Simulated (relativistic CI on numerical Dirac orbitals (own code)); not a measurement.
Line list: Electric-dipole lines, Rf13+

Method of calculation: Dirac-Coulomb-Breit CI, separate exchange-only KLI orbitals for each configuration, a model potential for QED, unscaled Slater integrals (own radial code, finite nucleus).

Configurations in the expansion (outside the closed core [Xe] 4f14 5d10 6p6): 5f⁵6s², 5f⁷, 5f⁶6s, 5f⁴6s²7s, 5f⁴6s²7p, 5f⁶7s, 5f³6s²7s², 5f⁵7s². Levels of other configurations are missing.

| λ vac (nm) | Lower | Upper | A (s⁻¹) | E lower (cm⁻¹) | E upper (cm⁻¹) |
| --- | --- | --- | --- | --- | --- |
| 33.627 | 5f⁵6s² ⁶F°5/2 [12] | 5f⁶6s ⁸F3/2 [200] | 5.48e-01 | 51471 | 348851 |
| 34.271 | 5f⁵6s² ⁴F°3/2 [16] | 5f⁶6s ⁸F3/2 [200] | 6.27e-02 | 57058 | 348851 |
| 34.275 | 5f⁵6s² ⁴P°5/2 [17] | 5f⁶6s ⁸F3/2 [200] | 4.29e-02 | 57096 | 348851 |
| 35.011 | 5f⁵6s² ²P°1/2 [20] | 5f⁶6s ⁸F3/2 [200] | 2.74e-02 | 63229 | 348851 |
| 35.748 | 5f⁵6s² ⁴F°3/2 [16] | 5f⁶6s ⁶D1/2 [199] | 7.46e-01 | 57058 | 336792 |
| 36.759 | 5f⁵6s² ⁶P°3/2 [22] | 5f⁶6s ⁶D1/2 [199] | 2.56e+00 | 64751 | 336792 |
| 37.897 | 5f⁵6s² ⁴G°5/2 [41] | 5f⁶6s ⁸F3/2 [200] | 5.08e-02 | 84979 | 348851 |
| 38.874 | 5f⁵6s² ⁴P°3/2 [36] | 5f⁶6s ⁶D1/2 [199] | 2.32e-01 | 79552 | 336792 |
| 39.178 | 5f⁵6s² ⁴F°5/2 [51] | 5f⁶6s ⁸F3/2 [200] | 1.15e-01 | 93608 | 348851 |
| 39.255 | 5f⁵6s² ⁴D°3/2 [52] | 5f⁶6s ⁸F3/2 [200] | 1.27e-01 | 94109 | 348851 |
| 39.957 | 5f⁵6s² ⁴P°1/2 [58] | 5f⁶6s ⁸F3/2 [200] | 3.26e-02 | 98581 | 348851 |
| 41.206 | 5f⁵6s² ⁴D°3/2 [52] | 5f⁶6s ⁶D1/2 [199] | 4.27e-02 | 94109 | 336792 |
| 41.466 | 5f⁵6s² ²F°5/2 [70] | 5f⁶6s ⁸F3/2 [200] | 3.49e-02 | 107688 | 348851 |
| 41.771 | 5f⁵6s² ⁴P°1/2 [71] | 5f⁶6s ⁸F3/2 [200] | 6.76e-02 | 109448 | 348851 |
| 46.069 | 5f⁵6s² ⁴F°3/2 [88] | 5f⁶6s ⁶D1/2 [199] | 1.38e-01 | 119728 | 336792 |
| 46.601 | 5f⁵6s² ⁴D°5/2 [110] | 5f⁶6s ⁸F3/2 [200] | 3.51e-02 | 134264 | 348851 |
| 51.050 | 5f⁵6s² ²D°3/2 [122] | 5f⁶6s ⁶D1/2 [199] | 9.61e-02 | 140905 | 336792 |
| 53.346 | 5f⁵6s² ⁴F°3/2 [134] | 5f⁶6s ⁶D1/2 [199] | 1.06e-01 | 149335 | 336792 |
| 53.972 | 5f⁵6s² ²P°3/2 [138] | 5f⁶6s ⁶D1/2 [199] | 2.77e-01 | 151511 | 336792 |
| 55.818 | 5f⁵6s² ⁴D°1/2 [146] | 5f⁶6s ⁶D1/2 [199] | 6.76e-02 | 157638 | 336792 |

Terms are leading LS components. Brackets give the number of a level in order of energy, since labels repeat. The list gives strong lines, with weight on those to low levels, without lines whose two gauges differ by over a factor of 2.5, among the lowest 200 of 2735 levels, so that lines to higher ones, which can be the strongest, are missing. Levels whose partners in the same complex of configurations lie outside the list can be far off, and so can their lines. Rates are taken at the computed energies, electric ones in the length gauge.

At this charge energies of transitions that change n are usually good to better than 1 %, and those within a shell (Δn = 0) to a few per cent. Terms inside the open d or f shell come out 10 to 20 % too wide with unscaled integrals. Levels and lines within the n = 5 or 6 shells can be off by up to 10 % or somewhat more, and those that change n by about 2 %, since core polarisation is missing.

LS names give the leading component of a level, which can be under half, so a name can repeat, a term be missing and a line seem to break the LS rules.

The calculation behind this took 1.8 s of wall time on one thread (processor not recorded).
